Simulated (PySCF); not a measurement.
A PySCF script (with the pyscf-properties extension) for the NMR shieldings of `CN[Si@H]([C@@H](CC)CN)N`, C$_{5}$H$_{17}$N$_{3}$Si, on a GFN2-xTB geometry:

```python
import basis_set_exchange as bse
import numpy as np
from pyscf import gto, dft
from pyscf.prop import nmr

atoms = """
C    -1.880803   -1.598999    0.850061
C    -1.703382   -0.910707   -0.497158
C    -0.843035    0.353338   -0.454304
C    -1.559457    1.490496    0.266832
N    -0.796749    2.722888    0.123474
Si    0.900452    0.146217    0.300236
N     2.015308    1.440445    0.038626
N     1.615214   -1.203328   -0.497334
C     2.963969   -1.614751   -0.193603
H    -0.920501   -1.914272    1.249399
H    -2.514461   -2.477707    0.741246
H    -2.348815   -0.931166    1.568168
H    -2.692529   -0.656151   -0.894179
H    -1.249157   -1.616019   -1.197329
H    -0.722151    0.679356   -1.494885
H    -1.622196    1.278956    1.336661
H    -2.592618    1.587182   -0.117475
H    -1.265298    3.484468    0.603174
H    -0.737359    2.971778   -0.859254
H     0.813265    0.070700    1.768910
H     1.684008    2.350626    0.318664
H     2.439024    1.505274   -0.874445
H     1.027583   -1.998906   -0.693240
H     3.553771   -0.725180    0.004687
H     3.017956   -2.262803    0.688153
H     3.396914   -2.149122   -1.041967
"""
names = dict.fromkeys(["C", "N", "Si", "H"], "pcSseg-1")
basis = {el: gto.basis.parse(bse.get_basis(n, elements=[el], fmt="nwchem")) for el, n in names.items()}
mol = gto.M(atom=atoms, basis=basis, charge=0, verbose=0)
mf = dft.RKS(mol, xc="PBE0")
mf.grids.level = 2
mf.grids.alignment = dft.numint.BLKSIZE   # the property module wants whole blocks of grid points
mf.conv_tol = 1e-9
mf.kernel()

calc = nmr.RKS(mf)   # GIAO
C = mf.mo_coeff
Co = C[:, mf.mo_occ > 0]
resp = mf.gen_response(singlet=True, hermi=2)
def vind(x):   # induced exchange potential for any number of trial vectors
    d = np.einsum("pi,xij,qj->xpq", C, 2 * x.reshape(-1, C.shape[1], Co.shape[1]), Co, optimize=True)
    return np.einsum("xpq,pi,qj->xij", resp(d - d.transpose(0, 2, 1)), C, Co, optimize=True).ravel()
mo1, _ = nmr.rhf.solve_mo1(calc, with_cphf=vind)
sigma = calc.kernel(mo1)
for i, s in enumerate(sigma):   # ppm
    print("%2d %-2s %9.2f" % (i, mol.atom_pure_symbol(i), np.trace(s) / 3))
```

Question: Give the expected output.

Answer: 
```
 0 C     173.39
 1 C     159.92
 2 C     150.70
 3 C     136.83
 4 N     221.14
 5 Si    362.66
 6 N     241.73
 7 N     244.21
 8 C     156.66
 9 H      30.87
10 H      30.81
11 H      30.81
12 H      30.27
13 H      30.09
14 H      31.15
15 H      28.50
16 H      28.55
17 H      30.69
18 H      31.53
19 H      26.53
20 H      30.77
21 H      31.65
22 H      31.65
23 H      28.48
24 H      28.93
25 H      28.98
```

These numbers come from an equivalent density-fitted implementation of the same equations, which agrees with the script to about 0.01 ppm for H and up to a few tenths of a ppm for heavy atoms, so last digits may differ.

Question: Turn these shieldings into chemical shifts. δ = σ(ref) − σ, references computed at the same level: ¹³C (186.93 ppm), ²⁹Si (349.16 ppm), ¹H (31.72 ppm) against TMS; NH3 for ¹⁵N (267.73 ppm).

Answer: Averaging equivalent atoms: C 3: 50.1; C 2: 36.2; C 8: 30.3; C 1: 27.0; C 0: 13.5; N 4: 46.6; N 6: 26.0; N 7: 23.5; Si 5: -13.5; H 19: 5.19; H 15: 3.22; H 16: 3.17; H 23/24/25: 2.92; H 13: 1.62; H 12: 1.45; H 9/10/11: 0.89; H 17/18: 0.61; H 14: 0.56; H 20/21: 0.50; H 22: 0.07 ppm. Experimental scales use liquid or dissolved standards, which lie at an offset from isolated NH3 (liquid NH3: subtract about 20 ppm).

Size and cost of the density-fitted run: 245 basis functions, 120 s wall time on 1 thread of an Arm Neoverse N1, shared host; peak memory 1.1 GiB.
